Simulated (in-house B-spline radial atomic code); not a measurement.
Inner levels of roentgenium as electrons are removed. A shift is the extra binding of the orbital against the neutral atom ([Rn] 5f14 6d10 7s1). The density at the nucleus is averaged over the nuclear charge. Computed with a radial B-spline atomic code at the basis-set limit: Dirac-Hartree-Fock, average of the configuration, finite nuclei.

For ions that NIST doesn't list, the configuration is carried over from the isoelectronic series.

```csv
ion,configuration,shift of 4p3/2 (eV),shift of 4p1/2 (eV),shift of 4s1/2 (eV),radius of 4p3/2 (bohr),radius of 4p1/2 (bohr),radius of 4s1/2 (bohr),Σ<r²> (bohr²),change of density at nucleus (bohr⁻³)
Rg58+,[Kr] 4d10 4f7,2561.88,2634.74,2628.07,0.25711,0.221,0.226,1.9612,-87661.2
Rg59+,[Kr] 4d10 4f6,2652.9,2732.29,2725.16,0.25608,0.22033,0.22537,1.883,-84438.3
Rg60+,[Kr] 4d10 4f5,?,?,?,?,?,?,?,?
Rg61+,[Kr] 4d10 4f4,?,?,?,?,?,?,?,?
Rg62+,[Kr] 4d10 4f3,2930.57,3030.04,3021.35,0.25302,0.21827,0.22345,1.6601,-74306.8
Rg63+,[Kr] 4d10 4f2,3024.65,3130.99,3121.7,0.252,0.21758,0.22281,1.5894,-70774.9
Rg64+,[Kr] 4d10 4f1,3119.48,3232.77,3222.86,0.25098,0.21689,0.22216,1.5204,-67165.7
```

(1) Fill in the row of Rg60+.

(2) Fill in the row of Rg61+.

Answers

(1) shift of 4p3/2 (eV): 2744.69; shift of 4p1/2 (eV): 2830.69; shift of 4s1/2 (eV): 2823.07; radius of 4p3/2 (bohr): 0.25506; radius of 4p1/2 (bohr): 0.21964; radius of 4s1/2 (bohr): 0.22473; Σ<r²> (bohr²): 1.8069; change of density at nucleus (bohr⁻³): -81138.2.

(2) shift of 4p3/2 (eV): 2837.25; shift of 4p1/2 (eV): 2929.94; shift of 4s1/2 (eV): 2921.8; radius of 4p3/2 (bohr): 0.25404; radius of 4p1/2 (bohr): 0.21896; radius of 4s1/2 (bohr): 0.2241; Σ<r²> (bohr²): 1.7326; change of density at nucleus (bohr⁻³): -77761.3.

Timing: 8 timed runs behind this needed 0.62 to 2.2 s of wall time each (median 1.1 s), on one thread (processor not recorded).
